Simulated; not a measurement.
Results of a calculation; reference values are marked as such.
All-electron atom: B II in [He] 2s2. Level of theory: scalar-relativistic Kohn-Sham, PBEsol, spin-polarised, spherical densities, finite nucleus; Fermi nuclear charge, rms radius 2.406 fm (a radial shooting solver on a logarithmic mesh with Libxc functionals).

Normalised radial functions P(r) = r R(r), r in bohr:

| r | 1s | 2s |
|---|---|---|
| 0.01363 | 0.2649 | 0.0631 |
| 0.01679 | 0.3210 | 0.0765 |
| 0.0205 | 0.3848 | 0.0916 |
| 0.02525 | 0.4627 | 0.1101 |
| 0.03083 | 0.5495 | 0.1307 |
| 0.03766 | 0.6487 | 0.1541 |
| 0.04637 | 0.7647 | 0.1813 |
| 0.05664 | 0.8876 | 0.2099 |
| 0.06973 | 1.0242 | 0.2412 |
| 0.08517 | 1.1593 | 0.2713 |
| 0.1049 | 1.2960 | 0.3002 |
| 0.1281 | 1.4138 | 0.3222 |
| 0.1577 | 1.5087 | 0.3346 |
| 0.1926 | 1.5593 | 0.3308 |
| 0.2371 | 1.5552 | 0.3040 |
| 0.2896 | 1.4861 | 0.2502 |
| 0.3566 | 1.3434 | 0.1599 |
| 0.4356 | 1.1455 | 0.0385 |
| 0.532 | 0.9074 | -0.1135 |
| 0.655 | 0.6483 | -0.2934 |
| 0.8 | 0.4210 | -0.4700 |
| 0.985 | 0.2354 | -0.6339 |
| 1.203 | 0.1152 | -0.7431 |
| 1.481 | 0.0449 | -0.7796 |
| 1.809 | 0.0144 | -0.7287 |
| 2.228 | 0.0033 | -0.5974 |
| 2.721 | 0.0006 | -0.4297 |
| 3.35 | 0.0001 | -0.2597 |
| 4.091 | 0.0000 | -0.1340 |
| 5.037 | 0.0000 | -0.0537 |
| 6.153 | 0.0000 | -0.0171 |

1s: eigenvalue -192.53 eV, 0 radial nodes, <r> = 0.330 bohr, 90 % of the charge inside 0.593 bohr. 2s: eigenvalue -19.378 eV, 1 radial node at r = 0.460 bohr, <r> = 1.78 bohr, 90 % of the charge inside 2.79 bohr.

Timing: the calculation behind this took 0.05 s on one thread (processor not recorded).
